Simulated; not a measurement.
The input (input.yaml):

```yaml
crystal:
  periodic: [false, false, false]
  atoms:
    - { symbol: B, position_ang: [0.0, 0.0, 0.0] }
    - { symbol: "N", position_ang: [0.0, 0.0, 1.9] }
    - { symbol: H, position_ang: [-0.877, -0.2713, 2.43] }
    - { symbol: H, position_ang: [0.877, 0.2713, 2.43] }
    - { symbol: F, position_ang: [1.1431, 0.0, -0.66] }
    - { symbol: O, position_ang: [-1.2211, 0.0, -0.705] }
    - { symbol: H, position_ang: [-1.7308, -0.8467, -0.4965] }
    - { symbol: Br, position_ang: [-0.2927, 2.2013, 0.7379] }
    - { symbol: H, position_ang: [-0.1505, 1.1322, 1.8085] }
basis:
  gaussian: { orbitals: def2-SVP }
hamiltonian:
  xc: pbe
  dispersion: d4
relax:
  f_tol: 0.15
  max_steps: 25
  restrain:
    - { distance: [0, 7], at: 2.04, k: 30.0 }
    - { distance: [8, 1], at: 1.06, k: 30.0 }
    - { distance: [0, 1], at: 2.75, k: 30.0 }
    - { distance: [8, 7], at: 2.75, k: 30.0 }
output:
  orbitals: {}
```

Launched with:

```bash
$ dft run input.yaml --threads 2 --pin off --max-ram 3072MiB --backend cpu --events-out ev --progress --plain --runs-dir out
```

Hardware: 2 threads of Arm Neoverse V2, on a shared host.

Roughly how long does this run take, and how much memory?

22 s, with a peak of 0.18 GiB, for 11 ionic steps.
